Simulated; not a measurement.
Cost against result

Saddle point of CH7AlO4, closed shell (AlH₃O₃ ([OH][Al]([OH])[OH]) + CH₄O ([CH3][OH]) → CH₅AlO₃ ([CH3][O][Al]([OH])[OH]) + H₂O (still joined by a long Al–O bond); bonds formed: O2–H5; dative contacts that become bonds: Al1–O6; bonds broken: H5–O6; bonds weakened to dative contacts: Al1–O2), PBE0-D4/def2-TZVP structure:

```tsv
atom	x (Å)	y (Å)	z (Å)
Al1	-0.3973	-0.6917	0.6288
O2	1.3900	-1.2115	0.5392
O3	-1.2681	-1.4155	-0.6452
O4	-1.1167	-0.6356	2.1645
H5	1.3387	-0.1014	0.0709
O6	0.4932	0.8074	0.0500
C7	0.2432	1.6270	-1.0692
H8	1.6306	-1.9113	-0.0705
H9	-2.1343	-1.7925	-0.5081
H10	-0.7011	-0.2424	2.9280
H11	-0.6237	2.2619	-0.8703
H12	1.1068	2.2712	-1.2507
H13	0.0387	1.0344	-1.9670
```

Barriers are electronic and count from the start structure reached by relaxing down the imaginary mode.

Basis: as named in each row; cores frozen in the correlated methods. B3LYP uses VWN-RPA correlation. Extrapolation: Hartree–Fock as exp(−7.88 √X), correlation as X^−2.97.

Times are rough, for one single point on 8 threads of a shared host (Arm Neoverse V2).

The estimate by CCSD(T) at an estimated basis limit (MP2 extrapolated from triple and quadruple zeta, plus CCSD(T) − MP2 in triple zeta) is 0.578 eV.

```json
{"method": "HF", "basis": "STO-3G", "time (s)": "under 1", "barrier (eV)": "0.153", "method less estimate": "-0.425"}
{"method": "PBE-D4", "basis": "STO-3G", "time (s)": "under 1", "barrier (eV)": "-1.090", "method less estimate": "-1.669"}
{"method": "SPW92", "basis": "def2-SVP", "time (s)": "under 1", "barrier (eV)": "0.007", "method less estimate": "-0.571"}
{"method": "B3LYP-D4", "basis": "6-31G", "time (s)": "under 1", "barrier (eV)": "0.423", "method less estimate": "-0.155"}
{"method": "PBE-D4", "basis": "def2-SVP", "time (s)": "under 1", "barrier (eV)": "0.189", "method less estimate": "-0.389"}
{"method": "PBE0-D4", "basis": "def2-SVP", "time (s)": "under 1", "barrier (eV)": "0.307", "method less estimate": "-0.271"}
{"method": "SPW92", "basis": "def2-TZVPP", "time (s)": "under 1", "barrier (eV)": "0.172", "method less estimate": "-0.407"}
{"method": "PBE-D4", "basis": "def2-TZVPP", "time (s)": "1", "barrier (eV)": "0.339", "method less estimate": "-0.239"}
{"method": "BLYP-D4", "basis": "def2-TZVPP", "time (s)": "1", "barrier (eV)": "0.436", "method less estimate": "-0.142"}
{"method": "B3LYP-D4", "basis": "def2-TZVPP", "time (s)": "2", "barrier (eV)": "0.500", "method less estimate": "-0.078"}
{"method": "BHLYP-D4", "basis": "def2-TZVPP", "time (s)": "2", "barrier (eV)": "0.622", "method less estimate": "0.044"}
{"method": "PBE0-D4", "basis": "def2-TZVPP", "time (s)": "2", "barrier (eV)": "0.435", "method less estimate": "-0.143"}
{"method": "CAM-B3LYP-D4", "basis": "def2-TZVPP", "time (s)": "2", "barrier (eV)": "0.505", "method less estimate": "-0.074"}
{"method": "wB97M-V", "basis": "def2-SVP", "time (s)": "2", "barrier (eV)": "0.386", "method less estimate": "-0.192"}
{"method": "r2SCAN-D4", "basis": "def2-TZVPP", "time (s)": "3", "barrier (eV)": "0.423", "method less estimate": "-0.155"}
{"method": "r2SCAN0-D4", "basis": "def2-TZVPP", "time (s)": "3", "barrier (eV)": "0.488", "method less estimate": "-0.090"}
{"method": "B2PLYP", "basis": "def2-TZVPP", "time (s)": "4", "barrier (eV)": "0.519", "method less estimate": "-0.059"}
{"method": "PBE-QIDH", "basis": "def2-TZVPP", "time (s)": "4", "barrier (eV)": "0.499", "method less estimate": "-0.079"}
{"method": "wB97X-V", "basis": "def2-TZVPP", "time (s)": "5", "barrier (eV)": "0.524", "method less estimate": "-0.054"}
{"method": "wB97M-V", "basis": "def2-TZVPP", "time (s)": "6", "barrier (eV)": "0.534", "method less estimate": "-0.044"}
{"method": "RPA on PBE", "basis": "def2-TZVPP", "time (s)": "6", "barrier (eV)": "0.534", "method less estimate": "-0.044"}
{"method": "CCSD(T)", "basis": "def2-SVP", "time (s)": "6", "barrier (eV)": "0.467", "method less estimate": "-0.111"}
{"method": "B97M-V", "basis": "def2-TZVPP", "time (s)": "6", "barrier (eV)": "0.572", "method less estimate": "-0.006"}
{"method": "MP2", "basis": "def2-QZVPP", "time (s)": "15", "barrier (eV)": "0.520", "method less estimate": "-0.058"}
{"method": "CCSD(T)", "basis": "def2-TZVPP", "time (s)": "210", "barrier (eV)": "0.551", "method less estimate": "-0.027"}
```

All methods are single points on the PBE0-D4 structures; a negative value means that the method puts the saddle structure below the start.

No T1 diagnostic of these runs exceeds 0.012.

Labels in which every atom is bracketed show which atoms are joined, not bond orders.
